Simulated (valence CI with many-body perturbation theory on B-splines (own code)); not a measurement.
# Level structure of Cn XXX

Level of theory: relativistic CI+MBPT: five valence electrons over a frozen Dirac-Fock core [Xe] 4f14 5d10, a basis of 7 s, 7 p, 7 d, 7 f, 4 g, 2 h functions for each j, with the one-electron correlation potential Σ1, the two-electron term Σ2, the three-electron term Σ3, Breit, model QED; selected CI, second order for the rest, scaled by the run's own slope (own B-spline code, finite nucleus).

The last digits are not significant, and no measured levels were compared; by estimate large intervals hold to a few tenths of a per cent, small ones and those within an open d or f shell to about a per cent. Among the levels kept, up to 890 cm⁻¹ of a level comes from second order outside the variational space, and about a tenth of that is noise between levels of different J, which matters for small intervals. The start configuration was taken from a lighter ion of the sequence.

Levels 46 to 90 of 207, with energies above the lowest level, (5f5/2^5) J=5/2. "Leading %" is the weight of the configuration and term that name the level; weights of strongly mixed levels are sums over their largest components and can fall short. In the jj column 3d3/2^4 stands for four electrons in 3d with j = 3/2. Lifetimes count E1, E2, E3, M1 and M2 decay at the calculated energies, and are blank where another channel may lead or the interval is too uncertain; long ones can be off by a factor of two.

```tsv
No.	Configuration	Term	J	E (cm⁻¹)	Leading %	g	Lifetime	Leading jj
46	5f⁴6s	⁴F	9/2	120630	22	1.217	179 μs	5f5/2^3 5f7/2 6s (79 %)
47	5f⁵	⁶F°	5/2	120870	27	0.897	82.8 μs	5f5/2^3 5f7/2^2 (74 %)
48	5f⁵	⁶H°	11/2	123840	42	1.044	146 μs	5f5/2^3 5f7/2^2 (78 %)
49	5f⁵	⁴F°	3/2	123970	49	0.745	73.2 μs	5f5/2^3 5f7/2^2 (92 %)
50	5f⁵	⁴M°	15/2	124310	34	1.069	179 μs	5f5/2^3 5f7/2^2 (95 %)
51	5f⁵	²G°	7/2	126590	25	1.020	56.7 μs	5f5/2^3 5f7/2^2 (77 %)
52	5f⁵	²P°	1/2	126820	54	0.245	46.6 μs	5f5/2^3 5f7/2^2 (88 %)
53	5f⁵	⁶H°	13/2	127300	34	1.055	212 μs	5f5/2^3 5f7/2^2 (87 %)
54	5f⁴6s	⁶D	3/2	127560	56	1.727	56.4 μs	5f5/2^3 5f7/2 6s (90 %)
55	5f³6s²	⁴I°	11/2	129870	77	0.985	126 μs	5f5/2^2 5f7/2 6s^2 (86 %)
56	5f⁴6s	²G	7/2	131840	29	0.983	18.9 μs	5f5/2^3 5f7/2 6s (94 %)
57	5f⁵	⁴M°	17/2	132200	54	1.019	219 μs	5f5/2^3 5f7/2^2 (98 %)
58	5f⁵	⁴G°	7/2	135240	36	1.022	47.9 μs	5f5/2^3 5f7/2^2 (84 %)
59	5f⁵	²D°	5/2	136430	18	1.119	18.2 μs	5f5/2^3 5f7/2^2 (74 %)
60	5f⁴6s	⁶G	9/2	136720	22	1.224	47.8 μs	5f5/2^3 5f7/2 6s (73 %)
61	5f⁵	⁶F°	9/2	137410	30	1.091	17.8 μs	5f5/2^3 5f7/2^2 (66 %)
62	5f⁴6s	⁶I	13/2	138610	41	1.086	112 μs	5f5/2^2 5f7/2^2 6s (70 %)
63	5f⁵	⁴D°	7/2	140280	28	1.309	44.8 μs	5f5/2^4 5f7/2 (60 %)
64	5f⁴6s	⁶D	7/2	140640	21	1.208	41.4 μs	5f5/2^3 5f7/2 6s (70 %)
65	5f⁴6s	⁶G	11/2	141530	26	1.177	91.3 μs	5f5/2^3 5f7/2 6s (58 %)
66	5f⁵	⁴H°	9/2	141840	32	1.012	22.3 μs	5f5/2^3 5f7/2^2 (85 %)
67	5f⁴6s	⁶D	5/2	142370	48	1.462	18.9 μs	5f5/2^3 5f7/2 6s (63 %)
68	5f⁵	⁴L°	15/2	142480	50	1.006	196 μs	5f5/2^3 5f7/2^2 (95 %)
69	5f⁵	⁴P°	3/2	142680	34	1.544	145 μs	5f5/2^3 5f7/2^2 (87 %)
70	5f⁴6s	⁴H	13/2	143870	32	1.166	38.7 μs	5f5/2^3 5f7/2 6s (74 %)
71	5f⁵	²N°	19/2	145060	35	1.034	26.7 ms	5f5/2^3 5f7/2^2 (94 %)
72	5f⁴6s	⁴I	11/2	145450	32	1.002	73.6 μs	5f5/2^2 5f7/2^2 6s (76 %)
73	5f³6s²	²G°	9/2	145590	25	1.011	29.4 μs	5f5/2^2 5f7/2 6s^2 (71 %)
74	5f⁴6s	⁴D	1/2	145660	36	1.171	11.8 μs	5f5/2^3 5f7/2 6s (85 %)
75	5f⁵	⁴H°	11/2	145790	23	1.051	70.8 μs	5f5/2^3 5f7/2^2 (91 %)
76	5f⁴6s	⁶I	15/2	146160	49	1.107	77.8 μs	5f5/2^2 5f7/2^2 6s (78 %)
77	5f⁵	²N°	21/2	146820	46	1.038	20.1 s	5f5/2^3 5f7/2^2 (97 %)
78	5f⁵	⁴K°	13/2	147090	46	0.989	197 μs	5f5/2^3 5f7/2^2 (90 %)
79	5f⁵	²M°	17/2	148230	50	1.003	190 μs	5f5/2^3 5f7/2^2 (97 %)
80	5f⁵	²K°	13/2	148720	31	1.039	229 μs	5f5/2^3 5f7/2^2 (94 %)
81	5f³6s²	⁴F°	5/2	150170	26	0.955	10.2 μs	5f5/2^3 5f7/2^2 (52 %)
82	5f⁵	⁶F°	11/2	151050	24	1.083	37.3 μs	5f5/2^3 5f7/2^2 (67 %)
83	5f⁴6s	⁶I	17/2	151770	35	1.121	76.3 μs	5f5/2^2 5f7/2^2 6s (85 %)
84	5f⁵	⁴F°	9/2	151930	23	1.062	14.3 μs	5f5/2^3 5f7/2^2 (90 %)
85	5f⁴6s	⁴K	11/2	153210	27	1.007	18.8 μs	5f5/2^3 5f7/2 6s (82 %)
86	5f³6s²	²K°	13/2	153580	44	1.016	217 μs	5f5/2^2 5f7/2 6s^2 (82 %)
87	5f³6s²	⁴S°	3/2	153770	34	1.265	32.6 μs	5f5/2^2 5f7/2 6s^2 (91 %)
88	5f³6s²	²G°	7/2	154100	34	0.983	2.48 μs	5f5/2^2 5f7/2 6s^2 (75 %)
89	5f⁴6s	²G	7/2	154780	19	1.086	18.9 μs	5f5/2^3 5f7/2 6s (72 %)
90	5f³6s²	⁴F°	5/2	154830	34	0.901	21.7 μs	5f5/2^2 5f7/2 6s^2 (56 %)
```

Where two levels of one J and parity lie close, their mixing, g and order are uncertain.

Time and hardware: the run behind this took 22 min on one thread of Intel Xeon at 2.3 GHz. The host was shared with other jobs.
